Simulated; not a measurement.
Values are calculated unless marked as measured or tabulated.
Species: the berkelium ion Bk39+. Configuration: [Ar] 3d10 4s2 4p5.5 4d10 4f12 5d0.5 (fractional occupations, a model configuration). Level of theory: scalar-relativistic Kohn-Sham, LDA (Slater exchange, Perdew-Wang correlation), spin-polarised, spherical densities, finite nucleus; open shells are filled with parallel spins first (spin-orbit coupling, left out, can overturn this in heavy ions); Fermi nuclear charge, rms radius 5.82 fm (estimated from 0.836 A^(1/3) + 0.57 fm) (a radial shooting solver on a logarithmic mesh with Libxc functionals).

Local quantities along the radius. ELF = 1/(1 + alpha^2) is the electron localisation function; alpha = (tau - tau_W)/tau_unif compares the Pauli kinetic energy density with that of the uniform gas (summed over spins). tau is taken from the large components.

r (bohr)	ELF	alpha
0.0007654	1.000	0.01761
0.0009887	1.000	0.01990
0.001287	0.999	0.02319
0.001676	0.999	0.02793
0.002165	0.999	0.03481
0.00282	0.998	0.04597
0.003642	0.996	0.06396
0.004743	0.991	0.09707
0.006127	0.975	0.1587
0.007978	0.923	0.2897
0.01039	0.757	0.5659
0.01342	0.484	1.032
0.01747	0.335	1.407
0.02257	0.425	1.164
0.02939	0.650	0.7337
0.03796	0.747	0.5825
0.04943	0.627	0.7715
0.06437	0.376	1.287
0.08315	0.436	1.137
0.1083	0.677	0.6907
0.1399	0.626	0.7729
0.1821	0.326	1.437
0.2352	0.494	1.012
0.3063	0.723	0.6196
0.3989	0.628	0.7695
0.5152	0.235	1.802
0.6709	0.030	5.676
0.8667	0.011	9.695
1.128	0.001	31.80
1.458	0.000	331.4

On this mesh the ELF has minima near r = 0.017, 0.073, 0.18 bohr, which separate the shells, and maxima near 0.038 (0.75), 0.12 (0.70), 0.31 (0.72).

The calculation behind this took 0.21 s on one thread (processor not recorded).
